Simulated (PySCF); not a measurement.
Ranking problems on computed properties.

All species are isolated and taken at one optimised geometry (atoms past krypton carry core potentials, spin–orbit coupling is left out); the electronic structure was computed with PySCF and density fitting.

The conformers computed, where there is a choice (atom-mapped SMILES and torsion angles):
- `[NH3+:1][BH2-:2][B:3]([OH:4])[OH:5]`: N1–B2–B3–O4 -9°, H–O4–B3–B2 -178°, H–O5–B3–B2 -2°
- `[F:1][CH2:2][SiH2:3][SiH3:4]`: F1–C2–Si3–Si4 48°
- `[CH3:1][SiH2:2][Si@@H:3]([NH2:4])[c:5]1[cH:6][cH:7][cH:8][o:9]1`: C1–Si2–Si3–N4 -177°, Si2–Si3–C5–C6 120°, H–N4–Si3–Si2 178°, H–N4–Si3–Si2 -36°
- `[F:1][SiH2:2][CH2:3][SiH3:4]`: F1–Si2–C3–Si4 -57°
- `[N:1]#[C:2][C@@H:3]1[CH2:4][CH2:5][C@@H:6]1[SiH2:7][O:8][SiH3:9]`: C5–C6–Si7–O8 -54°, C6–Si7–O8–Si9 -116°
- `[NH2:1][Si@H:2]([CH2:3][SiH3:4])[c:5]1[cH:6][cH:7][cH:8][o:9]1`: N1–Si2–C3–Si4 -162°, N1–Si2–C5–C6 21°, H–N1–Si2–C3 -39°, H–N1–Si2–C3 -178°

The conformers of `CC#C[C@@H]1C[Si@@H](N)O[SiH2]1` and `CC[Si@@H]1O[SiH2]C[C@H]1C#N` aren't listed.

(1) Rank by lowest triplet excitation (Tamm–Dancoff), lowest first (TDA CAM-B3LYP/def2-SVPD at PBE0-D3(BJ)/def2-SVP geometries).
A. `F[SiH2]C[SiH3]`
B. `FC[SiH2][SiH3]`
C. `C[SiH2][Si@@H](N)c1ccco1`
D. `[BH2-](B(O)O)[NH3+]`
E. `Fc1cc(F)c(F)c(F)c1F`
F. `CC#C[C@H]1[SiH2]O[Si@@H](C1)N`
G. `CC[Si@@H]1O[SiH2]C[C@H]1C#N`

(2) Rank by smallest rotational constant, highest first (PBE0-D3(BJ)/def2-SVP).
A. `F[SiH2]C[SiH3]`
B. `[H][Ge]([H])([H])[Br]`
C. `Fc1cc(F)c(F)c(F)c1F`
D. `[NH3+][BH2-]B(O)O`
E. `C1[C@@H]([C@H](C#N)C1)[SiH2]O[SiH3]`

(3) By how much do the two ends of that ranking differ?

(4) Rank by HOMO–LUMO gap, lowest first (CAM-B3LYP/def2-SVPD at PBE0-D3(BJ)/def2-SVP geometries).
A. `F[SiH2]C[SiH3]`
B. `CC#C[C@@H]1C[Si@@H](N)O[SiH2]1`
C. `N[Si@H](C[SiH3])c1ccco1`
D. `[H][Ge]([H])([H])[Br]`

(5) Rank by dipole moment, highest first (CAM-B3LYP/def2-SVPD at PBE0-D3(BJ)/def2-SVP geometries).
A. `C[SiH2][Si@@H](N)C1=CC=CO1`
B. `Fc1cc(F)c(F)c(F)c1F`
C. `[H][Ge]([H])([H])[Br]`
D. `N#C[C@@H]1CC[C@@H]1[SiH2]O[SiH3]`
E. `[NH3+][BH2-]B(O)O`
F. `N[Si@H](C[SiH3])c1ccco1`

(6) Give the two extremes of that set in atomic units.

(7) Rank by electronic spatial extent ⟨r²⟩ about the centre of nuclear charge, lowest first (CAM-B3LYP/def2-SVPD at PBE0-D3(BJ)/def2-SVP geometries).
A. `FC1=CC(F)=C(F)C(F)=C1F`
B. `[Si@@H](C[SiH3])(c1occc1)N`
C. `[H][Ge]([H])([H])[Br]`
D. `F[SiH2]C[SiH3]`
E. `[NH3+][BH2-]B(O)O`
F. `N#C[C@@H]1CC[C@@H]1[SiH2]O[SiH3]`
G. `C[SiH2][Si@@H](N)c1ccco1`

(8) By how much do the two ends of that ranking differ?

(9) Rank by HOMO energy, highest first (CAM-B3LYP/def2-SVPD at PBE0-D3(BJ)/def2-SVP geometries).
A. `[NH3+][BH2-]B(O)O`
B. `[NH2][W]([NH2])(=[O])=[O]`
C. `F[SiH2]C[SiH3]`
D. `CC#C[C@@H]1C[Si@@H](N)O[SiH2]1`
E. `C[SiH2][Si@@H](N)c1ccco1`
F. `Fc1cc(F)c(F)c(F)c1F`
G. `[H][Ge]([H])([H])[Br]`

(10) By how much do the two ends of that ranking differ?

Results:

(1) C (3.81 eV), E (4.04 eV), F (5.27 eV), D (5.85 eV), G (6.17 eV), B (6.39 eV), A (7.52 eV).

(2) D (2.424 GHz), B (2.346 GHz), A (1.926 GHz), E (0.787 GHz), C (0.609 GHz).

(3) By 1.815 GHz, between `[NH3+][BH2-]B(O)O` and `Fc1cc(F)c(F)c(F)c1F`.

(4) C (8.71 eV), B (9.21 eV), D (9.57 eV), A (11.26 eV).

(5) D (3.87 D), E (3.71 D), C (1.98 D), F (1.73 D), B (1.47 D), A (0.94 D).

(6) `C[SiH2][Si@@H](N)c1ccco1`: 0.37 au; `N#C[C@@H]1CC[C@@H]1[SiH2]O[SiH3]`: 1.52 au.

(7) C (455 bohr²), E (510 bohr²), D (654 bohr²), A (1569 bohr²), F (1672 bohr²), B (1888 bohr²), G (1952 bohr²).

(8) By 1497 bohr², between `C[SiH2][Si@@H](N)c1ccco1` and `[H][Ge]([H])([H])[Br]`.

(9) E (-7.84 eV), D (-8.14 eV), A (-8.37 eV), F (-9.05 eV), B (-9.31 eV), G (-9.58 eV), C (-10.30 eV).

(10) By 2.46 eV, between `C[SiH2][Si@@H](N)c1ccco1` and `F[SiH2]C[SiH3]`.

Wall times with 5 to 20 atoms in the input: PBE0-D3(BJ)/def2-SVP geometry optimisation (5 runs), 10 s to 3.9 min each; TDDFT CAM-B3LYP/def2-SVPD (11 runs), 6.9 s to 18 min each. They ran on 1 to 2 threads of various AMD EPYC, Arm Neoverse and Intel Xeon processors (where recorded). This isn't a like-for-like benchmark. Some hosts were shared, so the times are rough.
